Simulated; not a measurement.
The radium ion Ra9+, configuration [Xe] 4f14 5d10 6s1 (the NIST ground configuration). Method: scalar-relativistic Kohn-Sham, r2SCAN, spin-polarised, spherical densities, finite nucleus; open shells are filled with parallel spins first (spin-orbit coupling, left out, can overturn this in heavy ions); meta-GGA in the generalised Kohn-Sham scheme; Fermi nuclear charge, rms radius 5.7211 fm; computed with a radial shooting solver on a logarithmic mesh with Libxc functionals.

Normalised radial functions P(r) = r R(r), r in bohr:

r           6s up
0.001362   0.0761
0.002097   0.0976
0.00323    0.1190
0.005016   0.1331
0.007726   0.1252
0.0119     0.0759
0.01848   -0.0299
0.02846   -0.1579
0.04384   -0.1938
0.06808    0.0031
0.1049     0.2713
0.1615     0.0894
0.2508    -0.3866
0.3863     0.0035
0.595      0.5908
0.9239    -0.2395
1.423     -1.0118
2.192     -0.4950
3.404     -0.0465
5.243     -0.0005

6s up: eigenvalue -136.15 eV, 5 radial nodes at r = 0.0166, 0.0678, 0.174, 0.386, 0.850 bohr, <r> = 1.50 bohr, 90 % of the charge inside 2.09 bohr.

The run behind this took 0.39 s of wall time on one thread (processor not recorded).
